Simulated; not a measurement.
Reaction (redistribution): `OC[SiH2]O[SiH3]` + `O[SiH](F)N[SiH3]` → `[SiH3]N[SiH2]O[SiH3]` + `OC[SiH](O)F`

Computed with an electronic-structure code on PBE0-D4/def2-TZVP structures; ΔE is electronic, products minus reactants. CCSD(T)/CBS is the MP2 limit (def2-TZVPP, def2-QZVPP) plus CCSD(T) − MP2 in def2-TZVPP, frozen cores. Functionals use def2-TZVPP. One conformer a species, not always the lowest.

Q: Is it downhill or uphill in electronic energy at CCSD(T)/CBS, and by how much? (Estimate.)

A: The calculation gave: Uphill: ΔE = +5.3 kJ/mol.

Q: What do these levels give: PBE-D4, PBE0-D4, PBE0, HF/def2-TZVPP, SCS-MP2/def2-TZVPP, CCSD/def2-TZVPP, CCSD(T)/def2-TZVPP, HF/def2-QZVPP, SCS-MP2/def2-QZVPP, HF/CBS(def2), MP2/CBS(def2), CCSD/CBS(def2)? (An estimate is asked.)

A: the program gave: PBE-D4 0.6, PBE0-D4 3.4, PBE0 4.2, HF/def2-TZVPP 11.3, SCS-MP2/def2-TZVPP 6.2, CCSD/def2-TZVPP 6.9, CCSD(T)/def2-TZVPP 5.7, HF/def2-QZVPP 11.2, SCS-MP2/def2-QZVPP 5.9, HF/CBS(def2) 11.2, MP2/CBS(def2) 5.4, CCSD/CBS(def2) 6.6 kJ/mol.

Largest T1 diagnostic among the species: 0.011.

In def2-TZVPP, CCSD(T) changes the Hartree–Fock value by −5.6 kJ/mol (the triples alone add −1.3 kJ/mol) and MP2 changes it by −5.5 kJ/mol.

Wall times of runs on species here: CCSD(T)/def2-TZVPP single point (4 runs), 13 s to 4.1 min each. They ran on 2 to 4 threads of AMD EPYC 7R13 or Arm Neoverse V1, plus one NVIDIA H100 GPU for one of the runs. Shared hosts and GPUs; development build.
